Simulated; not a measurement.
The numbers below are computed, except where a source is named.
Species: neutral neptunium. Configuration: [Rn] 5f5.5 6d1 7s0.5 (fractional occupations, a model configuration).

Code: a radial shooting solver on a logarithmic mesh with Libxc functionals. Model: scalar-relativistic Kohn-Sham, PBE, spin-unpolarised, spherical densities, finite nucleus; Fermi nuclear charge, rms radius 5.7436 fm.

Energy parts (hartree):
total: -28748.1901
kinetic: 33915.1144
electron-nucleus: -72882.6700
Hartree: 10700.5963
exchange-correlation: -481.2308

Orbitals (lengths in bohr, moments of r in powers of bohr; <r^-3> diverges for s and p1/2; r(max) is where P^2 peaks):
| orbital | occ. | eigenvalue (hartree) | r(max) | <r^2> | <1/r> | <r^-3> |
|---|---|---|---|---|---|---|
| 1s | 2 | -4373.879 | 0.007972 | 0.0002540 | 125.0 | - |
| 2s | 2 | -821.1669 | 0.04752 | 0.003789 | 29.47 | - |
| 2p | 6 | -680.1267 | 0.04071 | 0.003405 | 24.49 | 49730 |
| 3s | 2 | -207.9564 | 0.1346 | 0.02426 | 10.86 | - |
| 3p | 6 | -168.8839 | 0.1375 | 0.02611 | 9.458 | 12110 |
| 3d | 10 | -135.4242 | 0.1125 | 0.02176 | 8.765 | 1334 |
| 4s | 2 | -53.20847 | 0.2994 | 0.1118 | 4.742 | - |
| 4p | 6 | -40.44265 | 0.3205 | 0.1307 | 4.163 | 3202 |
| 4d | 10 | -27.74793 | 0.3234 | 0.1425 | 3.760 | 322.0 |
| 4f | 14 | -14.36288 | 0.2805 | 0.1411 | 3.418 | 72.27 |
| 5s | 2 | -11.73911 | 0.6208 | 0.4769 | 2.145 | - |
| 5p | 6 | -7.77245 | 0.6902 | 0.6079 | 1.848 | 765.3 |
| 5d | 10 | -3.63818 | 0.7793 | 0.8480 | 1.533 | 62.72 |
| 6s | 2 | -1.67587 | 1.326 | 2.370 | 0.9047 | - |
| 6p | 6 | -0.75949 | 1.600 | 3.785 | 0.7049 | 113.8 |
| 7s | 0.5 | -0.12935 | 3.619 | 21.59 | 0.2874 | - |
| 6d | 1 | -0.03770 | 2.627 | 22.65 | 0.3258 | 2.245 |
| 5f | 5.5 | -0.00078 | 1.034 | 5.251 | 0.8713 | 5.235 |

The highest occupied level is 5f at -0.021 eV. The density falls to 0.001 e/bohr^3 at r = 4.99 bohr. Summed over all electrons, <r^2> = 107.7 bohr^2, which gives a Langevin (diamagnetic) susceptibility term of -85.3 x 10^-6 cm^3/mol. The electron density at the nucleus is 7.466e+06 e/bohr^3 (large components only).

Run time: the run behind this needed 1.2 s (wall time) on one thread (processor not recorded).
